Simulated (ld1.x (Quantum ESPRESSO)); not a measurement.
LDA (PZ) ultrasoft dataset for promethium, scalar-relativistic all-electron reference.

- Element: Pm (Z = 61)
- Generator: ld1.x (Quantum ESPRESSO) 7.5
- Type: ultrasoft
- Functional: LDA (PZ)
- Relativity: scalar-relativistic
- Frozen core: [Kr] 4d10 4f4
- Valence charge: 11
- Reference configuration: 5s2 5p6 5d1 6s1.75 6p0.25
- Partial waves: 5s (bound): rcut 1.95, rcutus 2.60 bohr; 6s (bound): rcut 1.95, rcutus 2.60 bohr; 5p (bound): rcut 2.25, rcutus 2.50 bohr; 6p (bound): rcut 2.25, rcutus 2.50 bohr; 5d (bound): rcut 3.30, rcutus 3.80 bohr; 5d channel at 0.9 Ry: rcut 3.30, rcutus 3.80 bohr
- Local potential: all-electron potential smoothed inside 3.10 bohr (lloc = -2)
- Core correction: a·sin(br)/r model core, default radius (core density twice the valence density)
- Augmentation charge: built from norm-conserving waves at rcut, not smoothed further

All-electron outer shells of the reference configuration (LDA (PZ), scalar-relativistic, ld1.x):

| shell | level (eV) | outermost node (bohr) | outermost maximum (bohr) |
| --- | --- | --- | --- |
| 4d | -129.52 | 0.29 | 0.60 |
| 5s | -45.65 | 0.70 | 1.27 |
| 5p | -25.74 | 0.75 | 1.44 |
| 4f | -8.01 | – | 0.62 |
| 6s | -4.27 | 1.70 | 3.50 |
| 5d | -3.24 | 0.85 | 2.07 |
| 6p | -1.56 | 2.02 | 4.66 |

What the tests gave:

```
Largest excitation error                  : -2313 meV (all-electron minus pseudo) for 5s2 5p5 5d1 6s2 6p0, out of 7 test configurations
Lowest eigenvalue of the overlap operator : 0.08 (s channel)
```

A Bessel basis up to 400 Ry misses an occupied level by 0.32 Ry, so cutoffs and ghosts were not judged. The potential misses its own reference levels by up to 1.7 eV, so it is not fit for use.

Generation and tests took about 13 s on one core of a shared server CPU.
